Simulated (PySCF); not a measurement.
A PySCF script (with the pyscf-properties extension) for the NMR shieldings of SMILES C(F)(F)C1=CC2=C(C=C1)OBO2, C7H5BF2O2, on a GFN2-xTB geometry:

```python
import basis_set_exchange as bse
import numpy as np
from pyscf import gto, dft
from pyscf.prop import nmr

atoms = """
F    -3.207131    0.076814    1.391980
C    -2.670806   -0.324096    0.209088
F    -3.335778    0.376245   -0.747481
C    -1.193437   -0.045860    0.158914
C    -0.757377    1.268872    0.316178
C     0.587961    1.596341    0.280139
C     1.478470    0.559052    0.081150
C     1.039060   -0.764702   -0.077545
C    -0.300596   -1.093184   -0.042129
O     2.121265   -1.561294   -0.255241
B     3.211619   -0.728091   -0.204907
O     2.830754    0.575451    0.001011
H    -2.918357   -1.388019    0.075139
H    -1.493156    2.043427    0.468887
H     0.926429    2.612074    0.401017
H    -0.633916   -2.111090   -0.165023
H     4.307995   -1.079909   -0.321250
"""
names = dict.fromkeys(["F", "C", "O", "B", "H"], "pcSseg-1")
basis = {el: gto.basis.parse(bse.get_basis(n, elements=[el], fmt="nwchem")) for el, n in names.items()}
mol = gto.M(atom=atoms, basis=basis, charge=0, verbose=0)
mf = dft.RKS(mol, xc="PBE0")
mf.grids.level = 2
mf.grids.alignment = dft.numint.BLKSIZE   # the property module wants whole blocks of grid points
mf.conv_tol = 1e-9
mf.kernel()

calc = nmr.RKS(mf)   # GIAO
C = mf.mo_coeff
Co = C[:, mf.mo_occ > 0]
resp = mf.gen_response(singlet=True, hermi=2)
def vind(x):   # induced exchange potential for any number of trial vectors
    d = np.einsum("pi,xij,qj->xpq", C, 2 * x.reshape(-1, C.shape[1], Co.shape[1]), Co, optimize=True)
    return np.einsum("xpq,pi,qj->xij", resp(d - d.transpose(0, 2, 1)), C, Co, optimize=True).ravel()
mo1, _ = nmr.rhf.solve_mo1(calc, with_cphf=vind)
sigma = calc.kernel(mo1)
for i, s in enumerate(sigma):   # ppm
    w = np.linalg.eigvalsh((s + s.T) / 2)
    print("%2d %-2s iso %8.1f  s11 %8.1f  s22 %8.1f  s33 %8.1f" % (i, mol.atom_pure_symbol(i), w.mean(), *w))
```

Question: What does it print?

Answer: 
```
 0 F  iso    284.6  s11    191.1  s22    314.4  s33    348.3
 1 C  iso     64.7  s11     52.8  s22     69.0  s33     72.2
 2 F  iso    284.5  s11    191.1  s22    314.3  s33    348.3
 3 C  iso     49.9  s11    -38.0  s22     23.1  s33    164.5
 4 C  iso     59.0  s11    -43.7  s22     37.7  s33    183.0
 5 C  iso     68.0  s11    -12.1  s22     41.9  s33    174.1
 6 C  iso     29.6  s11    -48.7  s22     23.4  s33    114.0
 7 C  iso     31.9  s11    -43.9  s22     25.1  s33    114.7
 8 C  iso     70.0  s11     -6.1  s22     49.1  s33    167.1
 9 O  iso    110.4  s11    -35.4  s22     80.0  s33    286.7
10 B  iso     73.3  s11     57.6  s22     72.5  s33     89.9
11 O  iso    108.8  s11    -37.2  s22     76.4  s33    287.2
12 H  iso     24.9  s11     22.0  s22     24.3  s33     28.4
13 H  iso     23.6  s11     19.0  s22     23.2  s33     28.5
14 H  iso     23.9  s11     19.5  s22     25.4  s33     26.8
15 H  iso     24.1  s11     19.8  s22     24.8  s33     27.8
16 H  iso     26.9  s11     23.3  s22     26.5  s33     30.8
```

These numbers come from an equivalent density-fitted implementation of the same equations, which agrees with the script to about 0.01 ppm for H and up to a few tenths of a ppm for heavy atoms, so last digits may differ.

Size and cost of the density-fitted run: 229 basis functions, 79 s wall time on 1 thread of an Arm Neoverse N1, shared host; peak memory 0.97 GiB.
